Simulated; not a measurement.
Reactions of CH$_{4}$F$_{2}$SSi, SMILES `FC[SiH](F)S`.

Isolated molecules relaxed with PBE0-D4/def2-TZVP; ΔE leaves out vibrations. CBS: MP2 limit from def2 TZ/QZ plus the TZ coupled-cluster correction, frozen cores. This one scheme is used for every species. Functionals use def2-TZVPP. One conformer a species, not always the lowest.

```
                                                         reaction  r2SCAN-D4 (kJ/mol)  ωB97M-V (kJ/mol)  HF/CBS(def2) (kJ/mol)  B2PLYP (kJ/mol)  CCSD(T)/CBS(def2) (kJ/mol)
                `FC[SiH](F)S` + `C#CCO` → `C#C[SiH](F)CF` + `OCS`                  60                58                     50               54                          53
`FC[SiH](F)S` + `N[SiH2][SiH3]` → `FC[SiH2]F` + `N[SiH]([SiH3])S`                   4                 4                     -1                2                           1
                        `FC[SiH](F)S` + H₂O → `O[SiH](F)S` + `CF`                -129              -127                   -152             -134                        -127
                    `FC[SiH](F)S` + `CCl` → `FC[SiH](F)CCl` + H₂S                  72                66                     71               70                          68
                    `FC[SiH](F)S` + `CSS` → `CS[SiH](F)S` + `FCS`                 -66               -64                    -65              -64                         -67
            `FC[SiH](F)S` + `F[SiH3]` → `F[SiH2][SiH](F)S` + `CF`                  -5                 4                      3                0                          -2
```

Largest T1 diagnostic: 0.012, for `F[SiH2][SiH](F)S`.

Wall times of runs on species here (3 to 11 atoms): PBE0-D4/def2-TZVPP single point (18 runs), 0.2 to 7.5 s each; B97M-V/def2-TZVPP single point (18 runs), 0.55 to 15 s each; PBE0-D4/def2-TZVP relaxation (18 runs), 0.6 to 59 s each; PBE0-D4/def2-TZVP vibrational analysis (17 runs), 0.8 s to 2.7 min each. They ran on 2 to 4 threads of various Arm Neoverse and Intel Xeon processors (where recorded). Some hosts were shared, so the times are rough. The program was a development build.
